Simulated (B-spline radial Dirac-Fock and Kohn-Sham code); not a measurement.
**Atomic neptunium: differential elastic cross section for electrons at 449 eV**

Method: relativistic (Dirac) partial waves in the static field of the Dirac-Fock atom with Furness-McCarthy exchange, without polarisation or absorption potentials. Computed with a radial finite-basis atomic code.

Input file task.json (cfg lists n, l and occupation; rrms is the nuclear radius in fm):

```json
{"items": [{
  "Z": 93,
  "q": 0,
  "cfg": [[1, 0, 2], [2, 0, 2], [2, 1, 6], [3, 0, 2], [3, 1, 6], [3, 2, 10], [4, 0, 2], [4, 1, 6], [4, 2, 10], [4, 3, 14], [5, 0, 2], [5, 1, 6], [5, 2, 10], [5, 3, 4], [6, 0, 2], [6, 1, 6], [6, 2, 1], [7, 0, 2]],
  "A": 237,
  "rrms": 5.7436,
  "do": "elastic",
  "energies": [[449.0, 0]],
  "theta": [0, 10, 20, 30, 40, 50, 60, 70, 80, 90, 100, 110, 120, 130, 140, 150, 160, 170, 180]
}]}
```

Run with: `python xray2_run.py task.json out`

```tsv
θ (°)	dσ/dΩ (Å²/sr)	Sherman function
0	78.8	0.000
10	9.60	0.002
20	2.01	0.025
30	0.647	0.012
40	0.103	-0.200
50	0.273	0.003
60	0.331	0.089
70	0.104	0.238
80	0.00643	-0.866
90	0.127	-0.223
100	0.177	-0.154
110	0.0688	-0.180
120	0.000887	0.195
130	0.0457	0.091
140	0.0585	0.038
150	0.00915	-0.144
160	0.0680	-0.053
170	0.274	-0.011
180	0.397	0.000
```

Task: What integrated cross sections go with this distribution?

Result: The total elastic cross section is 5.81 Å², the first transport cross section 1.22 Å² and the second, weighted with (3/2) sin²θ, 1.75 Å². The mean deflection is ⟨1 − cos θ⟩ = 0.211, and 8.9 % of the collisions scatter beyond 90°.

On this grid of angles the cross section has minima near 40°, 80°, 120°, 150°, from interference among the few low partial waves with large phase shifts.
